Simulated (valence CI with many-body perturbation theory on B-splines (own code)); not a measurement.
Results of a calculation; reference values are marked as such.
Level structure of Cm LXV

Level of theory: configuration interaction combined with many-body perturbation theory (CI+MBPT): four valence electrons over a frozen Dirac-Fock core [Ar] 3d10, a basis of 11 s, 11 p, 10 d, 8 f, 5 g, 2 h functions for each j, with the one-electron correlation potential Σ1 (screened to all orders), the two-electron term Σ2, the three-electron term Σ3, Breit, model QED; selected single and double excitations, second order for the rest, scaled by the run's own slope (own B-spline code, finite nucleus).

No measured spectrum was set against this ion. As an estimate, large intervals hold to a few tenths of a per cent, small ones and those within an open d or f shell to about a per cent. Among the levels kept, up to 560 cm⁻¹ of a level comes from second order outside the variational space, and about a tenth of that is noise between levels of different J, which matters for small intervals.

Levels 46 to 90 of 178, with energies above the lowest level, (4s^2 4p1/2^2) J=0. "Leading %" is the weight of the configuration and term that name the level; weights of strongly mixed levels are sums over their largest components and can fall short. In the jj column 3d3/2^4 stands for four electrons in 3d with j = 3/2.

```csv
No.,Configuration,Term,J,E (eV),Leading %,g,Leading jj,Second component
46,4s.4p2.4d,3D,3,1188.0,29,1.187,4s 4p1/2 4p3/2 4d3/2 (97 %),19 % 4s.4p2.4d 1F
47,4s.4p2.4d,3P,1,1189.0,21,1.319,4s 4p1/2 4p3/2 4d3/2 (98 %),16 % 4s.4p2.4d 5P
48,4s.4p2.4d,3D,2,1190.6,30,1.360,4s 4p1/2 4p3/2 4d3/2 (94 %),19 % 4s.4p2.4d 5P
49,4s.4p2.4d,3D,1,1192.3,39,1.146,4s 4p1/2 4p3/2 4d3/2 (98 %),19 % 4s.4p2.4d 5P
50,4s.4p2.4d,3G,3,1192.7,35,1.023,4s 4p1/2 4p3/2 4d3/2 (98 %),19 % 4s.4p2.4d 3F
51,4s.4p2.4d,3D,1,1210.9,41,0.987,4s 4p1/2 4p3/2 4d3/2 (96 %),23 % 4s.4p2.4d 1P
52,4s.4p2.4d,3F,2,1214.2,32,0.991,4s 4p1/2 4p3/2 4d3/2 (90 %),18 % 4s.4p2.4d 1D
53,4s.4p2.4d,3P,0,1215.2,71,,4s 4p1/2 4p3/2 4d3/2 (84 %),14 % 4s.4p2.4d 1S
54,4s.4p2.4d,5D,4,1232.4,47,1.384,4s 4p1/2 4p3/2 4d5/2 (99 %),34 % 4s.4p2.4d 5F
55,4s.4p2.4d,3G,5,1247.4,62,1.264,4s 4p1/2 4p3/2 4d5/2 (99 %),37 % 4s.4p2.4d 5F
56,4s.4p2.4d,3P,2,1248.4,36,1.373,4s 4p1/2 4p3/2 4d5/2 (98 %),17 % 4s.4p2.4d 5P
57,4s.4p2.4d,3F,3,1256.3,41,1.274,4s 4p1/2 4p3/2 4d5/2 (97 %),22 % 4s.4p2.4d 5P
58,4s.4p2.4d,3D,3,1262.5,62,1.300,4s 4p1/2 4p3/2 4d5/2 (97 %),9 % 4s.4p2.4d 1F
59,4s.4p2.4d,3P,1,1263.8,36,1.159,4s 4p1/2 4p3/2 4d5/2 (95 %),28 % 4s.4p2.4d 3D
60,4s.4p2.4d,1G,4,1266.1,40,1.158,4s 4p1/2 4p3/2 4d5/2 (95 %),35 % 4s.4p2.4d 3F
61,4s.4p2.4d,1D,2,1267.0,32,1.093,4s 4p1/2 4p3/2 4d5/2 (92 %),15 % 4s.4p2.4d 3F
62,4s.4p2.4d,3D,3,1272.7,41,1.236,4s 4p1/2 4p3/2 4d5/2 (97 %),26 % 4s.4p2.4d 3F
63,4s.4p2.4d,3F,4,1275.2,55,1.170,4s 4p1/2 4p3/2 4d5/2 (94 %),28 % 4s.4p2.4d 3G
64,4s.4p2.4d,3D,1,1276.8,39,0.918,4s 4p1/2 4p3/2 4d5/2 (96 %),25 % 4s.4p2.4d 1P
65,4s2.4d2,3F,2,1278.4,63,0.800,4s^2 4d3/2^2 (86 %),20 % 4s2.4d2 1D
66,4s.4p2.4d,3S,1,1285.5,29,1.338,4s 4p1/2 4p3/2 4d5/2 (97 %),15 % 4s.4p2.4d 3D
67,4s.4p2.4d,3P,0,1285.9,51,,4s 4p1/2 4p3/2 4d5/2 (90 %),37 % 4s.4p2.4d 1S
68,4s.4p2.4d,3D,2,1287.4,40,1.161,4s 4p1/2 4p3/2 4d5/2 (95 %),25 % 4s.4p2.4d 1D
69,4s.4p2.4d,1F,3,1289.0,45,1.062,4s 4p1/2 4p3/2 4d5/2 (95 %),26 % 4s.4p2.4d 3F
70,4s2.4d2,3P,0,1291.5,60,,4s^2 4d3/2^2 (86 %),27 % 4s2.4d2 1S
71,4s.4p2.4d,3P,2,1291.7,42,1.179,4s 4p1/2 4p3/2 4d5/2 (95 %),17 % 4s.4p2.4d 3F
72,4s.4p3,3P°,2,1342.8,49,1.450,4s 4p3/2^3 (96 %),18 % 4s.4p3 5S°
73,4p3.4d,3D°,2,1345.1,28,1.039,4p1/2^2 4p3/2 4d3/2 (89 %),18 % 4p3.4d 3F°
74,4s2.4d2,3F,3,1347.6,64,1.049,4s^2 4d3/2 4d5/2 (64 %),15 % 4s2.4p.4f 3F
75,4s2.4d2,1G,4,1349.5,46,1.039,4s^2 4d3/2 4d5/2 (57 %),21 % 4s2.4p.4f 3G
76,4p3.4d,3P°,0,1350.2,60,,4p1/2^2 4p3/2 4d3/2 (94 %),22 % 4p3.4d 5D°
77,4p3.4d,3D°,1,1353.9,34,1.088,4p1/2^2 4p3/2 4d3/2 (95 %),27 % 4p3.4d 3P°
78,4s2.4d2,3P,2,1355.1,33,1.081,4s^2 4d3/2 4d5/2 (70 %),21 % 4s2.4d2 1D
79,4p3.4d,3F°,3,1355.4,27,1.075,4p1/2^2 4p3/2 4d3/2 (95 %),21 % 4p3.4d 3G°
80,4s2.4d2,3P,1,1360.4,93,1.483,4s^2 4d3/2 4d5/2 (93 %),
81,4s2.4p.4f,3F,3,1363.1,29,1.004,4s^2 4p3/2 4f5/2 (66 %),29 % 4s2.4d2 3F
82,4s.4p3,1P°,1,1365.5,36,1.179,4s 4p3/2^3 (98 %),24 % 4s.4p3 3D°
83,4s2.4p.4f,3D,2,1366.4,37,0.984,4s^2 4p3/2 4f5/2 (75 %),35 % 4s2.4p.4f 3F
84,4s2.4p.4f,3D,1,1367.8,98,0.501,4s^2 4p3/2 4f5/2 (98 %),
85,4s2.4p.4f,3F,4,1374.7,36,1.113,4s^2 4p3/2 4f5/2 (44 %),34 % 4s2.4p.4f 3G
86,4s2.4p.4f,3G,5,1386.2,98,1.193,4s^2 4p3/2 4f7/2 (98 %),
87,4s2.4p.4f,3D,3,1386.4,43,1.153,4s^2 4p3/2 4f7/2 (97 %),35 % 4s2.4p.4f 1F
88,4s2.4p.4f,1G,4,1388.3,43,1.124,4s^2 4p3/2 4f7/2 (59 %),31 % 4s2.4p.4f 3F
89,4s.4p.4d2,5G°,2,1394.9,55,0.526,4s 4p1/2 4d3/2^2 (96 %),33 % 4s.4p.4d2 3F°
90,4s2.4p.4f,1D,2,1397.5,55,1.064,4s^2 4p3/2 4f7/2 (92 %),33 % 4s2.4p.4f 3D
```

Where two levels of one J and parity lie close, their mixing, g and order are uncertain.

Time and hardware: the run behind this took 86 s (wall time) on one thread of AMD EPYC 9R45 (Zen 5). The host was shared with other jobs, which can slow a run.
